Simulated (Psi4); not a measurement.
C6H4Cl, charge +1, singlet, geometry from GFN2-xTB (a state made from the parent by changing its charge). Base run: M06-2X/6-31G** in Psi4 1.11.

Geometry (Å):
```xyz
11

Cl     2.2154    -0.5918    -0.0740
C      0.5757    -0.2285    -0.0199
C     -0.5341    -0.9664     0.0086
C     -1.8488    -0.8371     0.0506
C     -2.2371     0.5183     0.0741
C     -1.2381     1.4757     0.0509
C      0.0887     1.1287     0.0067
H     -2.5766    -1.6331     0.0667
H     -3.2905     0.7526     0.1088
H     -1.5075     2.5244     0.0681
H      0.8749     1.8725    -0.0116
```
Charge +1, spin multiplicity 1.
All else is at Psi4's defaults (density fitting; Cartesian or spherical functions as each basis is defined).

Variants of this job, named by their change:

| change | basis functions | E (Eh) | core-seconds (rough) | outcome |
|---|---|---|---|---|
| base | 129 | -690.70014 | 60 | converged |
| basis = 6-31G | 75 | -690.61423 | 30 | converged |
| basis = 6-31G* | [?] | [?] | 50 | converged |
| basis = def2-SVP | 122 | -690.39759 | 60 | converged |
| basis = 6-31+G* | 145 | -690.69732 | 70 | converged |
| basis = cc-pVTZ | 270 | -690.81787 | 200 | converged |
| basis = def2-TZVPP | [?] | [?] | 200 | converged |
| basis = def2-TZVPD | 304 | - | - | cut at the time limit |

Q: What belongs in the gaps?

A: 
- basis = 6-31G*, basis functions: 117
- basis = 6-31G*, E (Eh): -690.69452
- basis = def2-TZVPP, basis functions: 284
- basis = def2-TZVPP, E (Eh): -690.81609

Totals compare only among sets that treat the same electrons; sets with core potentials leave the core out.
